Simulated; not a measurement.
`[Cl][GeH]([Cl])[GeH3]` + `NC(=O)S` → `O=C(S)[NH][GeH3]` + `[Cl][GeH2][Cl]` at 500 K and 1 bar (cleavage of the Ge–Ge bond).

Gas-phase electronic energies from the program, PBE0-D4/def2-TZVP geometries. CCSD(T)/CBS is the MP2 limit (def2-TZVPP, def2-QZVPP) plus CCSD(T) − MP2 in def2-TZVPP, frozen cores. For Ge outer-core shells are correlated without core-valence functions, which leaves a few kJ/mol of doubt a bond. Scalar relativity is left out up to krypton. One conformer a species, not always the lowest.

| species | CCSD(T)/CBS energy (Eh) | H − E (kJ/mol) | S (J/(mol·K)) |
| --- | --- | --- | --- |
| `[Cl][GeH]([Cl])[GeH3]` | -5074.27121 | 137.7 | 446.7 |
| `NC(=O)S` | -567.51398 | 153.0 | 341.4 |
| `O=C(S)[NH][GeH3]` | -2644.83638 | 204.0 | 426.1 |
| `[Cl][GeH2][Cl]` | -2996.94498 | 78.7 | 339.3 |

H − E and S are ideal-gas, rigid-rotor, harmonic terms from PBE0-D4/def2-TZVP, for one conformer and one mirror image of each species. 1 Eh = 2625.50 kJ/mol, R = 8.31446 J/(mol·K).

Q: By hand: ΔE, ΔH, ΔS and ΔG.

A: ΔE = (-2644.83638) + (-2996.94498) − (-5074.27121) − (-567.51398) = 0.00383 Eh = 10.1 kJ/mol. Δ(H − E) = 204.0 + 78.7 − 137.7 − 153.0 = -8.0, so ΔH = 2.1 kJ/mol. ΔS = 426.1 + 339.3 − 446.7 − 341.4 = -22.7 J/(mol·K). ΔG = 2.1 − 500 × (-22.7)/1000 = 13.4 kJ/mol.

Q: By hand: the equilibrium constant, and the temperature at which ΔG would vanish if ΔH and ΔS stayed fixed.

A: log₁₀ K = −ΔG/(RT ln 10) = -1.4. ΔH and −TΔS have one sign here, so there is no such temperature. One of them is within its doubt of zero, so this could turn.

TΔS isn't small against ΔH here. A doubt of 5 kJ/mol in ΔE shifts log₁₀ K by 0.5 here. Other conformers and mirror images would add mixing entropy, several J/(mol·K) or more a flexible species. These are equilibria of isolated gas molecules and say nothing of rates. Largest T1 diagnostic: 0.015 (customary marks: 0.02 for closed shells, 0.045 for open ones).

Wall-clock times of runs on species here (5 to 10 atoms): PBE0-D4/def2-TZVPP single point (4 runs), 2.1 to 4.1 s each; MP2/def2-QZVPP single point (4 runs), 9 to 29 s each; PBE0-D4/def2-TZVP relaxation (4 runs), 11 to 35 s each; CCSD(T)/def2-TZVPP single point (4 runs), 11 s to 4.7 min each; PBE0-D4/def2-TZVP vibrational analysis (4 runs), 29 s to 3.6 min each. They ran on 2 to 4 threads of various Arm Neoverse and Intel Xeon processors (where recorded). Some hosts were shared, and the program was a development build.
